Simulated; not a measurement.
Initial-state core-level shifts of the nobelium ion No+ when its valence configuration changes from [Rn] 5f14 7s1. Method: scalar-relativistic Kohn-Sham, PBE, spin-polarised, spherical densities, finite nucleus; open shells are filled with parallel spins first (spin-orbit coupling, left out, can overturn this in heavy ions); Fermi nuclear charge, rms radius 5.9 fm (estimated from 0.836 A^(1/3) + 0.57 fm); computed with a radial shooting solver on a logarithmic mesh with Libxc functionals. Shifts are changes of the shell-averaged eigenvalues in eV (positive: less bound); the change of the density at the nucleus, which sets a Mossbauer isomer shift, is in e/bohr^3, on a base of 1.637e+07.

| valence | 2s | 4p | 5s | 5d | density at nucleus |
|---|---|---|---|---|---|
| 5f13 6d1 7s1 | -6.049 | -6.320 | -6.259 | -5.926 | +246 |
| 5f14 6d1 | +0.704 | +0.695 | +0.705 | +0.732 | -381 |
| 5f13 7s2 | -7.368 | -7.617 | -7.564 | -7.261 | +712 |
| 5f14 7p1 | -1.892 | -1.884 | -1.888 | -1.898 | -388 |
| 5f14 6d0.5 7s0.5 | +0.373 | +0.368 | +0.374 | +0.387 | -195 |
| 5f13 7s1 7p1 | -9.111 | -9.357 | -9.306 | -9.006 | +278 |
| 5f12 6d2 7s1 | -12.184 | -12.762 | -12.580 | -11.813 | +514 |
| 5f12.5 6d0.5 7s2 | -10.569 | -10.964 | -10.856 | -10.346 | +867 |
| 5f12.5 6d2.5 | -7.894 | -8.333 | -8.211 | -7.646 | -93 |

Run times: 10 timed runs behind this took 0.47 to 0.53 s of wall time each (median 0.49 s), on one thread of Arm Neoverse N1. The hosts were shared with other jobs.
